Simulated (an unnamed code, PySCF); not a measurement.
Molecule: SiHCl (charge 0, triplet). SMILES: Cl[SiH]
Geometry: optimised at B3LYP-D3(BJ)/def2-TZVP (unnamed code).

Quantity: vertical electron affinity (to the doublet state of charge -1; a negative value means that the extra electron is unbound and the number depends on the basis; each state is the SCF solution reached for its spin), in eV. Cores are frozen in MP2, double hybrids, RPA and coupled cluster. Open shells: UHF or UKS. Spin-orbit coupling is left out. Non-relativistic. Rows without aug- sets lack part of the diffuse shells that anions need, so they hang on the basis. Basis-set limits of correlation are two-point, X^-3; Hartree-Fock from the larger set.

CCSD(T)/CBS(def2-TZVPPD,def2-QZVPPD) (unnamed code) gives 2.16 eV.

Another calculation gave 2.19 eV. Which level was it?
A. SVWN5/def2-TZVPD (unnamed code)
B. r2SCAN/def2-TZVPD (unnamed code)
C. M06-2X/def2-TZVPD (PySCF)

A, SVWN5/def2-TZVPD (unnamed code). The others give 2.01 (M06-2X), 1.90 (r2SCAN) eV.
